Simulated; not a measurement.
Fr3+, configuration [Hg] 6p4.

Method: scalar-relativistic Kohn-Sham, LDA (Slater exchange, Perdew-Wang correlation), spin-polarised, spherical densities, point nucleus; open shells are filled with parallel spins first (spin-orbit coupling, left out, can overturn this in heavy ions); computed with a radial shooting solver on a logarithmic mesh with Libxc functionals.

Energy parts (Ry):
total: -48487.9428
kinetic: 55857.8974
electron-nucleus: -121690.5132
Hartree: 18173.8214
exchange-correlation: -829.1484

Orbitals (lengths in bohr, moments of r in powers of bohr; <r^-3> diverges for s and p1/2; r(90%) holds 90 % of the orbital's charge):
| orbital | occ. | eigenvalue (Ry) | r(90%) | <r^-3> |
|---|---|---|---|---|
| 1s up | 1 | -7450.681 | 0.0273 | - |
| 1s down | 1 | -7450.676 | 0.0273 | - |
| 2s up | 1 | -1364.801 | 0.0970 | - |
| 2s down | 1 | -1364.799 | 0.0970 | - |
| 2p up | 3 | -1153.936 | 0.0935 | 37590 |
| 2p down | 3 | -1153.933 | 0.0935 | 37590 |
| 3s up | 1 | -338.1953 | 0.236 | - |
| 3s down | 1 | -338.1922 | 0.236 | - |
| 3p up | 3 | -278.8023 | 0.245 | 8919 |
| 3p down | 3 | -278.7989 | 0.245 | 8919 |
| 3d up | 5 | -222.8630 | 0.230 | 1039 |
| 3d down | 5 | -222.8599 | 0.230 | 1039 |
| 4s up | 1 | -83.33310 | 0.501 | - |
| 4s down | 1 | -83.32835 | 0.501 | - |
| 4p up | 3 | -63.89784 | 0.543 | 2273 |
| 4p down | 3 | -63.89272 | 0.543 | 2273 |
| 4d up | 5 | -42.87907 | 0.581 | 237.8 |
| 4d down | 5 | -42.87348 | 0.581 | 237.9 |
| 4f up | 7 | -20.04581 | 0.622 | 51.13 |
| 4f down | 7 | -20.03988 | 0.622 | 51.14 |
| 5s up | 1 | -18.37787 | 1.06 | - |
| 5s down | 1 | -18.36531 | 1.06 | - |
| 5p up | 3 | -12.61444 | 1.21 | 489.8 |
| 5p down | 3 | -12.60017 | 1.21 | 490.2 |
| 5d up | 5 | -6.29490 | 1.52 | 38.67 |
| 5d down | 5 | -6.26921 | 1.51 | 38.92 |
| 5f up | 0 | -1.26028 | 3.42 | 1.984 |
| 5f down | 0 | -1.18513 | 3.50 | 2.017 |
| 6s up | 1 | -4.08282 | 2.42 | - |
| 6s down | 1 | -3.99369 | 2.42 | - |
| 6p up | 3 | -2.77016 | 2.95 | 75.48 |
| 6p down | 1 | -2.67235 | 2.98 | 75.51 |
| 6d up | 0 | -1.46044 | 4.19 | 4.407 |
| 6d down | 0 | -1.38924 | 4.31 | 4.059 |
| 7s up | 0 | -1.42111 | 5.06 | - |
| 7s down | 0 | -1.38374 | 5.15 | - |
| 7p up | 0 | -1.05005 | 6.16 | 19.13 |
| 7p down | 0 | -1.02755 | 6.27 | 18.36 |

The highest occupied level is 6p down at -36.359 eV. Summed over all electrons, <r^2> = 49.94 bohr^2, which gives a Langevin (diamagnetic) susceptibility term of -39.6 x 10^-6 cm^3/mol. For comparison, the ionisation energy in NIST's Atomic Spectra Database is 39 eV (theoretical). In exact Kohn-Sham theory the highest level is minus the ionisation energy, but local and semilocal functionals leave it too shallow, through self-interaction and a potential that decays too fast; potentials with the right tail come closer.

Cost: the run behind this took 0.45 s on one thread (processor not recorded).
